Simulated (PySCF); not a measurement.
## Nuclear quadrupole coupling in Ge(vinyl)2Cl2

Species: Ge(vinyl)2Cl2, C4H6Cl2Ge.
Z-matrix (Å and degrees, PBE0-D3(BJ)/def2-SVP geometry), rows numbered from 1:
```
Ge
C   1  1.9238
C   2  1.3342  1  122.91
H   2  1.0967  1  116.66  3   178.69
H   3  1.0951  2  121.49  1    -0.58
H   3  1.0953  2  121.56  1   179.15
C   1  1.9242  2  117.50  3   123.96
C   7  1.3344  1  123.00  2  -116.74
H   7  1.0967  1  116.64  2    63.59
H   8  1.0952  7  121.57  1    -0.65
H   8  1.0951  7  121.55  1   179.79
Cl  1  2.1649  2  108.06  3     1.08
Cl  1  2.1630  2  107.00  3  -115.12
```

Field gradients from the PBE0/pcSseg-1 (pcSseg-2 on Ge) density (PySCF, non-relativistic), principal values in atomic units, ordered |Vxx| ≤ |Vyy| ≤ |Vzz|:

| atom | Vxx | Vyy | Vzz |
| --- | --- | --- | --- |
| Ge1 | 0.4905 | 1.6554 | -2.1459 |
| Cl12 | -1.1880 | -1.2419 | 2.4299 |
| Cl13 | -1.0914 | -1.3405 | 2.4320 |

**Question.** Find the asymmetry η = (Vxx − Vyy)/Vzz and the couplings χ = eQV/h (234.96 MHz × Q in barn × V in au), with Q(73Ge) = −0.196 b, Q(35Cl) = −0.0817 b.

**Answer.** 
```json
{"atom": "Ge1", "environment": "germanium bonded to 2 C and 2 Cl", "nucleus": "73Ge", "η": "0.54", "χzz (MHz)": "98.83", "χxx (MHz)": "-22.59", "χyy (MHz)": "-76.24"}
{"atom": "Cl12", "environment": "chlorine bonded to Ge", "nucleus": "35Cl", "η": "0.02", "χzz (MHz)": "-46.65", "χxx (MHz)": "22.81", "χyy (MHz)": "23.84"}
{"atom": "Cl13", "environment": "chlorine bonded to Ge", "nucleus": "35Cl", "η": "0.10", "χzz (MHz)": "-46.69", "χxx (MHz)": "20.95", "χyy (MHz)": "25.73"}
```

The gradient is axial or nearly so (η below 0.05) at Cl12. 

**Question.** What is Vzz at Ge1 in SI units (1 au = 9.71736 × 10²¹ V/m²)?

**Answer.** -2.1459 au = -20.853 × 10²¹ V/m².

**Question.** And the gradient at the other heavy atoms, for which no coupling is worked out here?

**Answer.** 
```
atom                   environment  Vzz (au)     η
  C2  carbon bonded to C, Ge and H     0.266  0.71
  C3    carbon bonded to C and 2 H     0.407  0.26
  C7  carbon bonded to C, Ge and H     0.266  0.71
  C8    carbon bonded to C and 2 H     0.407  0.26
```

**Question.** What couplings would deuterons (Q(2H) = 0.00286 b) have in place of the hydrogens, at this geometry?

**Answer.** 
```json
{"atom": "H4", "bonded to": "C2", "bond length (Å)": "1.097", "Vzz (au)": "0.2983", "η": "0.05", "χzz (kHz)": "200"}
{"atom": "H5", "bonded to": "C3", "bond length (Å)": "1.095", "Vzz (au)": "0.2944", "η": "0.04", "χzz (kHz)": "198"}
{"atom": "H6", "bonded to": "C3", "bond length (Å)": "1.095", "Vzz (au)": "0.3001", "η": "0.03", "χzz (kHz)": "202"}
{"atom": "H9", "bonded to": "C7", "bond length (Å)": "1.097", "Vzz (au)": "0.2981", "η": "0.05", "χzz (kHz)": "200"}
{"atom": "H10", "bonded to": "C8", "bond length (Å)": "1.095", "Vzz (au)": "0.2945", "η": "0.04", "χzz (kHz)": "198"}
{"atom": "H11", "bonded to": "C8", "bond length (Å)": "1.095", "Vzz (au)": "0.3003", "η": "0.03", "χzz (kHz)": "202"}
```

One conformer (not necessarily the lowest) at the PBE0-D3(BJ)/def2-SVP geometry, without solvent, vibrations or thermal averaging. The calculation is non-relativistic, for germanium too. With a basis this small, the couplings can be 20 % off.

The run behind these numbers computed NMR shieldings as well. The run took 2.4 min wall, 1.8 min CPU (grids of density and orbitals included) on one thread, Intel Xeon at 2.50 GHz (x86_64), no GPU (shared host), and the process peaked at 1.1 GiB of memory.
